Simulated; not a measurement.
C₄H₁₀N (SMILES CC[N]CC), doublet, geometry from GFN2-xTB. Base run: MP2/3-21G.

The program was given this input:
Input:
```yaml
crystal:
  periodic: [false, false, false]
  atoms:
    - {symbol: C, position_ang: [2.41420175, -0.34345025, 0.14281502]}
    - {symbol: C, position_ang: [1.16763974, 0.52810595, 0.01830074]}
    - {symbol: N, position_ang: [0.01087284, -0.26216530, -0.10568121]}
    - {symbol: C, position_ang: [-1.20234091, 0.30860639, 0.31898561]}
    - {symbol: C, position_ang: [-2.38670022, -0.31966492, -0.41012277]}
    - {symbol: H, position_ang: [2.38461120, -0.90155214, 1.07484248]}
    - {symbol: H, position_ang: [2.44819262, -1.05167500, -0.67956766]}
    - {symbol: H, position_ang: [3.31033945, 0.27177488, 0.12601803]}
    - {symbol: H, position_ang: [1.10811988, 1.25155756, 0.85321283]}
    - {symbol: H, position_ang: [1.26205032, 1.13676036, -0.90043657]}
    - {symbol: H, position_ang: [-1.21851915, 1.41038286, 0.21983953]}
    - {symbol: H, position_ang: [-1.31345080, 0.10260467, 1.40003588]}
    - {symbol: H, position_ang: [-2.34651313, -1.40001468, -0.30873072]}
    - {symbol: H, position_ang: [-2.34420222, -0.07278670, -1.46760732]}
    - {symbol: H, position_ang: [-3.32354026, 0.04652218, 0.00229041]}
basis:
  gaussian:
    orbitals: 3-21G.json
magnetization: {spin_polarized: true, initial_magnetization: 1}
correlation: {method: mp2}
```
The basis file holds 3-21G in the JSON format of the Basis Set Exchange.

Each row names what was changed in the base input (with any setting that the change needs).

```json
[
 {"change": "base", "ΔE vs base (eV)": "0.00", "SCF-reference <S^2>": "0.761"},
 {"change": "charge = 1; multiplicity = 1", "ΔE vs base (eV)": "8.45", "SCF-reference <S^2>": "0.000"},
 {"change": "charge = 0; multiplicity = 6", "ΔE vs base (eV)": "21.24", "SCF-reference <S^2>": "8.776"},
 {"change": "charge = 0; multiplicity = 4", "ΔE vs base (eV)": "9.10", "SCF-reference <S^2>": "3.775"},
 {"change": "charge = 1; multiplicity = 3", "ΔE vs base (eV)": "8.27", "SCF-reference <S^2>": "2.023"},
 {"change": "charge = 2; multiplicity = 2", "ΔE vs base (eV)": "25.62", "SCF-reference <S^2>": "1.582"},
 {"change": "charge = -1; multiplicity = 1", "ΔE vs base (eV)": "1.52", "SCF-reference <S^2>": "0.000"}
]
```

All states are at the same geometry, so the differences are vertical. Another spin state of an ion may lie lower. Anions depend strongly on diffuse functions, and one that lies above the neutral species isn't bound at this level. A row whose <S^2> is well above S(S+1) is a mixture of spin states.
